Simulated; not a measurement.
All-electron atom: In3+ in [Kr] 4d10.

Method: Dirac Kohn-Sham, BLYP, spin-unpolarised, spherical densities, finite nucleus; Fermi nuclear charge, rms radius 4.6156 fm; computed with a radial shooting solver on a logarithmic mesh with Libxc functionals.

Energy parts (Ry):
total: -11763.46271
kinetic: 12360.56495
electron-nucleus: -28444.86367
Hartree: 4640.42013
exchange-correlation: -319.58412

Orbitals (lengths in bohr, moments of r in powers of bohr; <r^-3> diverges for s and p1/2; r(max) is where P^2 peaks; r(90%) holds 90 % of the orbital's charge):
orbital  occ.  eigenvalue (Ry)  <r^-3>      <r>  r(90%)   r(max)  small-component weight
1s1/2       2        -2041.028       -  0.02971  0.0534  0.01922                3.23e-02
2s1/2       2        -307.3681       -   0.1281   0.198   0.1087                6.82e-03
2p1/2       2        -286.8230       -   0.1084   0.178  0.08382                6.84e-03
2p3/2       4        -271.3153    4021   0.1137   0.185  0.08826                6.54e-03
3s1/2       2        -60.07248       -   0.3484   0.513   0.3157                1.95e-03
3p1/2       2        -51.77840       -   0.3395   0.511   0.3020                1.90e-03
3p3/2       4        -48.97801   739.5   0.3506   0.527   0.3122                1.82e-03
3d3/2       4        -34.29533   115.4   0.3223   0.509   0.2564                1.70e-03
3d5/2       6        -33.72149   108.0   0.3259   0.514   0.2593                1.68e-03
4s1/2       2        -10.95444       -   0.8474    1.23   0.7698                5.17e-04
4p1/2       2         -8.24325       -   0.8998    1.33   0.7990                4.58e-04
4p3/2       4         -7.75164   129.7   0.9299    1.37   0.8238                4.33e-04
4d3/2       4         -3.54852   13.49    1.145    1.78   0.9231                2.90e-04
4d5/2       6         -3.48320   12.48    1.159    1.81   0.9331                2.84e-04

The highest occupied level is 4d5/2 at -47.391 eV. Summed over all electrons, <r^2> = 25.72 bohr^2, which gives a Langevin (diamagnetic) susceptibility term of -20.4 x 10^-6 cm^3/mol. The density falls to 0.001 e/bohr^3 at r = 2.99 bohr. The electron density at the nucleus is 1.748e+05 e/bohr^3.

Cost: the run behind this took 0.15 s (wall time) on one thread (processor not recorded).
